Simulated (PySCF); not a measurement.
**Bonding in `C#C[C@@H](F)[C+](CF)C(=C)F`**

Species: C₇H₆F₃ (charge +1).
Numbering: `[CH:1]#[C:2][C@@H:3]([F:4])[C+:5]([CH2:6][F:7])[C:8](=[CH2:9])[F:10]` (hydrogens: H11 on C1; H12 on C3; H13, H14 on C6; H15, H16 on C9)

Geometry (GFN2-xTB, Å), atoms numbered from 1 in this order:
```xyz
16
C7H6F3 angstrom
C      2.1326   -1.6500   -0.5326
C      1.4776   -1.1804    0.3589
C      0.7409   -0.5699    1.4768
F      1.5326    0.1996    2.2600
C     -0.1363    0.2279    0.5830
C      0.2437    1.6328    0.4033
F     -0.3947    2.2789   -0.5939
C     -1.2491   -0.4193   -0.0290
C     -2.1759    0.1107   -0.8580
F     -1.3830   -1.7041    0.3251
H      2.7304   -2.1147   -1.2684
H      0.2534   -1.3338    2.0972
H      0.0355    2.1740    1.3496
H      1.3307    1.7394    0.2414
H     -2.1464    1.1289   -1.2077
H     -2.9994   -0.5113   -1.1810
```

Bond orders from the PBE0/pcSseg-1 density (PySCF). The structure is a single GFN2-xTB conformer in the gas phase; no vibrational or solvent corrections.

Question: Where do the orders between heavy atoms depart from those drawn in the SMILES?

Answer: The largest departure is 0.568, at C1–C2 (drawn triple, 2.432). Drawn single, order below 0.88: C2–C3 (0.868). Drawn double or triple, more than 0.30 short of the drawn order: C1–C2 (2.432) and C8–C9 (1.664). The SMILES, with its formal charges, is one Lewis structure only.

Question: Set the Mayer orders of the bonds beside their lengths.

Answer: 
| bond | drawn as | length (Å) | Mayer order |
| --- | --- | --- | --- |
| C1–C2 | triple | 1.202 | 2.432 |
| C2–C3 | single | 1.471 | 0.868 |
| C3–F4 | single | 1.354 | 0.960 |
| C3–C5 | single | 1.485 | 1.049 |
| C5–C6 | single | 1.466 | 1.051 |
| C6–F7 | single | 1.349 | 0.928 |
| C5–C8 | single | 1.425 | 1.116 |
| C8–C9 | double | 1.352 | 1.664 |
| C8–F10 | single | 1.339 | 0.969 |
| C1–H11 | single | 1.056 | 1.123 |
| C3–H12 | single | 1.098 | 0.909 |
| C6–H13 | single | 1.110 | 0.871 |
| C6–H14 | single | 1.104 | 0.887 |
| C9–H15 | single | 1.077 | 0.918 |
| C9–H16 | single | 1.081 | 0.897 |

Bonds between the same two heavy elements. C–C: lowest C2–C3 (0.868, 1.471 Å), highest C1–C2 (2.432, 1.202 Å); in 1 of the 15 pairs the longer bond (by over 0.003 Å) has the higher order (by 0.02 or more). C–F: lowest C6–F7 (0.928, 1.349 Å), highest C8–F10 (0.969, 1.339 Å); in 1 of the 3 pairs the longer bond (by over 0.003 Å) has the higher order (by 0.02 or more).

Question: Sum the orders of all bonds at each heavy atom with more than one neighbour and set the sums beside the valence in the SMILES.

Answer: C1 3.555 (drawn 4), C2 3.300 (drawn 4), C3 3.786 (drawn 4), C5 3.216 (drawn 3), C6 3.737 (drawn 4), C8 3.749 (drawn 4), C9 3.479 (drawn 4). Orders between atoms that aren't bonded are not in these sums.

Mayer orders depend on the basis set.

The PBE0/pcSseg-1 NMR shielding run behind this (16 atoms in its input) needed 26 s of wall time on one thread (processor not recorded).
